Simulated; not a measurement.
A set of 12 reactions (ligand exchange), with CCSD(T)/CBS values in kJ/mol:

```
                                                                          reaction      ΔE
                  `[CH3][AlH][SnH2][OH]` + H₂Te → `[CH3][AlH][TeH]` + `[OH][SnH3]`   -80.7
                                   `[ZnH][CH2]C1CO1` + H–F → `[F][ZnH]` + `CC1CO1`   -97.4
                     `C#CC[SiH3]` + `S[CH2][GeH3]` → `[SiH3]S[CH2][GeH3]` + `C#CC`   -61.3
                      `N[SiH2][AlH][SiH2]S` + `SS` → `N[SiH2]SS` + `[AlH2][SiH2]S`   -57.6
                    `N[SiH2][AlH][SiH2]S` + `OCO` → `OCO[SiH2]S` + `N[SiH2][AlH2]`   -71.1
              `B[CH](Cl)[GeH3]` + `FC([SiH3])S` → `BSC(F)[SiH3]` + `Cl[CH2][GeH3]`   -72.4
                 `F[SiH]([AlH2])[GeH3]` + `CCN` → `CC[NH][GeH3]` + `F[SiH2][AlH2]`    17.9
          `B[SiH2]N[SiH3]` + `[CH3][AlH][OH]` → `B[O][AlH][CH3]` + `[SiH3]N[SiH3]`  -166.5
     `O[SiH2]/C=C\[SiH2]O` + `O[SiH](Cl)Cl` → `O[SiH2]O[SiH](Cl)Cl` + `C=C[SiH2]O`  -122.1
`[OH][Ga]([Cl])[O][SiH3]` + `CC[SiH2]O` → `CC[SiH2]O[SiH3]` + `[OH][Ga]([OH])[Cl]`    -7.9
                        `B[Si](O)([SiH3])Cl` + CH₃NH₂ → `BNC` + `O[SiH]([SiH3])Cl`  -190.1
                       `OC(F)(F)N[SiH3]` + `OC(F)F` → `FC(F)O[SiH3]` + `NC(O)(F)F`   -32.8
```

Isolated molecules relaxed with PBE0-D4/def2-TZVP; ΔE leaves out vibrations. CCSD(T)/CBS adds triple-zeta CCSD(T) − MP2 to the extrapolated MP2 energy (def2 sets, frozen cores). This one scheme is used for every species. DFT in def2-TZVPP. B3LYP here is the variant with VWN-RPA as its local correlation; programs differ in this. Elements past krypton have def2 core potentials. For Ga, Ge, Sn, Te outer-core shells are correlated without core-valence functions, which leaves a few kJ/mol of doubt a bond. Scalar relativity is left out up to krypton. One conformer a species, not always the lowest. Close contacts that the SMILES don't draw, and that count in the energies: S···Al 2.50 Å in `N[SiH2][AlH][SiH2]S`; Cl···B 2.33 Å in `B[Si](O)([SiH3])Cl`.

Problem. Give the mean, mean absolute and largest difference (level minus CCSD(T)/CBS, kJ/mol) for: PBE-D4, r2SCAN-D4, B3LYP-D4, ωB97M-V, r2SCAN, PBE0, HF/def2-TZVPP, MP2/def2-TZVPP, CCSD(T)/def2-TZVPP, HF/def2-QZVPP, MP2/def2-QZVPP, SCS-MP2/def2-QZVPP, MP2/CBS(def2), CCSD/CBS(def2). (Estimate.)

Solution. The calculation gave: 
| level | mean | mean absolute | largest |
| --- | --- | --- | --- |
| PBE-D4 | 11.3 | 11.5 | 33.2 |
| r2SCAN-D4 | 3.1 | 4.9 | 11.6 |
| B3LYP-D4 | -0.5 | 3.0 | -8.4 |
| ωB97M-V | 0.4 | 1.8 | -5.4 |
| r2SCAN | 2.7 | 4.9 | 11.1 |
| PBE0 | 6.2 | 7.0 | 21.6 |
| HF/def2-TZVPP | -18.1 | 18.6 | -44.2 |
| MP2/def2-TZVPP | -2.2 | 4.1 | 9.0 |
| CCSD(T)/def2-TZVPP | 0.6 | 1.8 | 4.6 |
| HF/def2-QZVPP | -19.4 | 19.8 | -46.5 |
| MP2/def2-QZVPP | -2.9 | 3.9 | -7.4 |
| SCS-MP2/def2-QZVPP | -6.0 | 6.1 | -14.5 |
| MP2/CBS(def2) | -2.8 | 3.7 | -8.7 |
| CCSD/CBS(def2) | -2.4 | 2.7 | -7.2 |

The largest T1 diagnostic in the set is 0.018, for `[F][ZnH]` (customary mark 0.02).

CCSD(T)/CBS is a level of theory with its own doubt, and the functionals carry their triple-zeta basis error, so these figures describe this set and don't rank the functionals.

Wall-clock times of runs on species here (2 to 15 atoms): PBE-D4/def2-TZVPP single point (47 runs), 0.2 to 17 s each on 2 to 4 threads, plus one NVIDIA H100 GPU for 4 of the runs; B3LYP-D4/def2-TZVPP single point (47 runs), 0.25 to 33 s each on 2 to 4 threads, plus one NVIDIA H100 GPU for 4 of the runs; B97M-V/def2-TZVPP single point (36 runs), 0.45 to 19 s each on 2 to 4 threads; CCSD(T)/def2-QZVPP single point (7 runs), 0.75 s to 1.9 min each on 2 to 4 threads, plus one NVIDIA H100 GPU for 3 of the runs; PBE0-D4/def2-TZVP relaxation (47 runs), 0.76 s to 2.5 min each on 2 to 4 threads, plus one NVIDIA H100 GPU for 6 of the runs; PBE0-D4/def2-TZVP vibrational analysis (35 runs), 1.2 s to 4 min each on 2 to 4 threads, plus one NVIDIA H100 GPU for one of the runs. They ran on various AMD EPYC, Arm Neoverse and Intel Xeon processors (where recorded). Some hosts and some GPUs were shared, and the program was a development build.
